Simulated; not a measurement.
Species: Zr I. Configuration: [Kr] 4d2 5s1 5d1 (not the ground configuration).

Method: non-relativistic Kohn-Sham, TPSS, spin-unpolarised, spherical densities, point nucleus; meta-GGA in the generalised Kohn-Sham scheme; relativity is left out, which matters for an element this heavy; computed with a radial shooting solver on a logarithmic mesh with Libxc functionals.

Energy parts (eV):
| part | energy |
|---|---|
| total | -96342.799 |
| kinetic | 96295.212 |
| electron-nucleus | -229277.840 |
| Hartree | 39691.146 |
| exchange-correlation | -3051.317 |

Orbitals (lengths in bohr, moments of r in powers of bohr; <r^-3> diverges for s and p1/2):
orbital  occ.  eigenvalue (eV)   <r^-3>
1s          2        -17447.45        -
2s          2        -2384.524        -
2p          6        -2183.726     1963
3s          2        -394.3849        -
3p          6        -318.7734    311.2
3d         10        -181.7512    44.72
4s          2         -56.5836        -
4p          6         -36.3491    40.27
4d          2          -7.3843    2.702
5s          1          -6.7273        -
5d          1          -0.7124  0.05715

The highest occupied level is 5d at -0.712 eV. Virial ratio -V/T = 2.00049. Summed over all electrons, <r^2> = 179.7 bohr^2, which gives a Langevin (diamagnetic) susceptibility term of -142 x 10^-6 cm^3/mol. The density falls to 0.001 e/bohr^3 at r = 4.57 bohr.

Run time: the calculation behind this took 0.22 s of wall time on one thread (processor not recorded).
